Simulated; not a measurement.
One change: `S[SiH]1CN1` becomes `Cl[SiH]1CN1`.

PBE0-D4/def2-TZVP geometries, multiplicity 1. Each molecule was computed in one conformer, which needn't be the lowest.

```json
{"property": "LUMO energy (PBE/def2-TZVPP) / eV", "`S[SiH]1CN1`": "-0.69"}
{"property": "HOMO energy (PBE/def2-TZVPP) / eV", "`S[SiH]1CN1`": "-5.58"}
{"property": "LUMO energy (PBE0/def2-TZVPP) / eV", "`S[SiH]1CN1`": "0.25"}
{"property": "zero-point energy (PBE0-D4/def2-TZVP) / kJ/mol", "`S[SiH]1CN1`": "159.4"}
{"property": "HOMO energy (B3LYP/def2-TZVPP) / eV", "`S[SiH]1CN1`": "-6.61"}
{"property": "HOMO–LUMO gap (B3LYP/def2-TZVPP) / eV", "`S[SiH]1CN1`": "6.61"}
```

What does the change do to each property? (An estimate is asked.)

Computed: 
| property | `Cl[SiH]1CN1` | shift |
| --- | --- | --- |
| LUMO energy (PBE/def2-TZVPP) / eV | -0.76 | -0.07 |
| HOMO energy (PBE/def2-TZVPP) / eV | -5.77 | -0.19 |
| LUMO energy (PBE0/def2-TZVPP) / eV | 0.08 | -0.17 |
| zero-point energy (PBE0-D4/def2-TZVP) / kJ/mol | 138.5 | -20.9 |
| HOMO energy (B3LYP/def2-TZVPP) / eV | -6.83 | -0.22 |
| HOMO–LUMO gap (B3LYP/def2-TZVPP) / eV | 6.69 | 0.08 |

With PBE0 the HOMO falls by 0.23 eV and the LUMO falls by 0.17 eV, so the gap widens by about 0.06 eV. PBE moves the HOMO by -0.19 eV and ωB97M-V by -0.28 eV. The zero-point energy changes by -20.9 kJ/mol with -3 modes.

B3LYP here is the variant with VWN-RPA as its local correlation; programs differ in this.

Positive LUMOs are unbound, so they and the gaps depend on the basis.

Wall times of runs on species here (8 to 9 atoms): PBE0-D4/def2-TZVPP single point (2 runs), 3.6 to 3.9 s each; B97M-V/def2-TZVPP single point (2 runs), 8 to 11 s each; wB97M-V/def2-TZVPP single point (2 runs), 13 to 15 s each; PBE0-D4/def2-TZVP relaxation (2 runs), 37 to 41 s each; PBE0-D4/def2-TZVP vibrational analysis (2 runs), 2.3 to 3.2 min each. They ran on 2 threads of Intel Xeon Platinum 8259CL. The hosts were shared, and the program was a development build.
